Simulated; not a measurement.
Reactions of Al$_{2}$H$_{5}$N (`[AlH2][NH][AlH2]`).

Isolated molecules relaxed with PBE0-D4/def2-TZVP; ΔE leaves out vibrations. CBS: MP2 limit from def2 TZ/QZ plus the TZ coupled-cluster correction, frozen cores. This one scheme is used for every species. Functionals use def2-TZVPP. Elements past krypton have def2 core potentials. For Ge, Sn outer-core shells are correlated without core-valence functions, which leaves a few kJ/mol of doubt a bond. Scalar relativity is left out up to krypton. Each species was taken in one conformer, which may not be the lowest. Close contacts that the SMILES don't draw, and that count in the energies: Cl···Al 2.60 Å in `O[B]([AlH2])CCl`.

```
                                                                          reaction  ωB97X-V (kJ/mol)  PBE-D4 (kJ/mol)
                    `[AlH2][NH][AlH2]` + `C=CCO` → `C=CC[O][AlH2]` + `[NH2][AlH2]`               -40              -36
`[AlH2][NH][AlH2]` + `[CH3][SnH2][CH3]` → `[CH3][SnH2][CH2][AlH2]` + `[NH2][AlH2]`                85               78
                           `[AlH2][NH][AlH2]` + HCl → `[AlH2][Cl]` + `[NH2][AlH2]`               -72              -69
        `[AlH2][NH][AlH2]` + `O=[CH][GeH3]` → `O=[CH][GeH2][AlH2]` + `[NH2][AlH2]`                67               50
                          `[AlH2][NH][AlH2]` + `BS` → `B[S][AlH2]` + `[NH2][AlH2]`                -4               -7
               `[AlH2][NH][AlH2]` + `CC(N)=S` → `CC(=S)[NH][AlH2]` + `[NH2][AlH2]`                 9                7
                    `[AlH2][NH][AlH2]` + `CBOC` → `CO[B](C)[AlH2]` + `[NH2][AlH2]`               144              128
                  `[AlH2][NH][AlH2]` + `OBCCl` → `O[B]([AlH2])CCl` + `[NH2][AlH2]`               126              113
               `[AlH2][NH][AlH2]` + `N[SiH3]` → `[AlH2][NH][SiH3]` + `[NH2][AlH2]`               -11              -11
`[AlH2][NH][AlH2]` + `[CH3][GeH2][CH3]` → `[CH3][GeH2][CH2][AlH2]` + `[NH2][AlH2]`                91               80
```

**Question.** Give the CCSD(T)/CBS values in the same order. (Best estimate.)

**Answer.** The program gave: -38, 82, -69, 66, -6, 6, 147, 130, -11, 90 kJ/mol.

Largest T1 diagnostic: 0.017, for `CC(=S)[NH][AlH2]`.

Wall-clock times of runs on species here (2 to 13 atoms): PBE-D4/def2-TZVPP single point (22 runs), 0.25 to 3.9 s each; wB97X-V/def2-TZVPP single point (22 runs), 0.6 to 13 s each; PBE0-D4/def2-TZVP relaxation (22 runs), 0.65 s to 3.3 min each; PBE0-D4/def2-TZVP vibrational analysis (16 runs), 1.5 s to 4.2 min each. They ran on 2 to 4 threads of various AMD EPYC, Arm Neoverse and Intel Xeon processors (where recorded). Some hosts were shared, so the times are rough. The program was a development build.
